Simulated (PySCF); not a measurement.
# Two probes of the same atoms: core binding energy and nuclear shielding

C6H6N2S.
Z-matrix (Å and degrees, PBE0-D3(BJ)/def2-SVP geometry), rows numbered from 1:
```
N 
C   1  1.3448
S   2  1.6528  1  122.22
C   2  1.4852  1  115.36  3   178.53
C   4  1.3995  2  120.81  1   154.08
C   5  1.3873  4  119.00  2   179.93
C   6  1.3967  5  118.56  4    -0.47
N   7  1.3294  6  123.26  5    -0.79
C   8  1.3279  7  117.87  6     1.01
H   1  1.0114  2  121.84  3   168.94
H   1  1.0122  2  117.98  3     1.26
H   5  1.0928  4  118.56  2     0.25
H   6  1.0919  5  121.02  4   179.47
H   7  1.0961  6  120.28  5   179.51
H   9  1.0971  4  120.19  2    -2.12
```

Binding energies: delta-SCF UKS SCAN, pcX-2 on the ionised atom, pcseg-1 elsewhere, spin-free X2C (PySCF). Shieldings: GIAO PBE0/pcSseg-1, non-relativistic, same geometry.

```csv
atom,C 1s (eV)
C2,292.89
C4,291.09
C5,290.92
C6,290.78
C7,291.37
C9,291.45
```

What are the absolute isotropic shieldings of these atoms?

```csv
atom,environment,C 1s (eV),isotropic shielding (ppm)
C6,aromatic CH carbon,290.78,56.3
C5,aromatic CH carbon,290.92,38.4
C4,substituted aromatic carbon,291.09,47.4
C7,aromatic CH next to a ring nitrogen,291.37,25.8
C9,aromatic CH next to a ring nitrogen,291.45,36.9
C2,thiocarbonyl carbon,292.89,-20.5
```

Among the listed atoms, is the one with the highest binding energy also the least shielded?

Yes: C2 has both (292.89 eV, -20.5 ppm).

Over these 6 sites the two quantities correlate at r = -0.97. By binding energy: C6 < C5 < C4 < C7 < C9 < C2. By shielding: C2 < C7 < C9 < C5 < C4 < C6.

The unrestricted hole states depart most from a pure doublet (⟨S²⟩ = 0.75; over 0.85 named) for C 1s of C2 (0.88) and C 1s of C5 (0.86), which makes these values less certain. Isolated species at its PBE0-D3(BJ)/def2-SVP geometry (one conformer only).

Of two timed runs behind this (inputs of 15 atoms), the shorter needed 30 s of wall time and the longer 2.1 min, on one thread (processor not recorded). For example: PBE0/pcSseg-1 NMR shielding, 30 s.
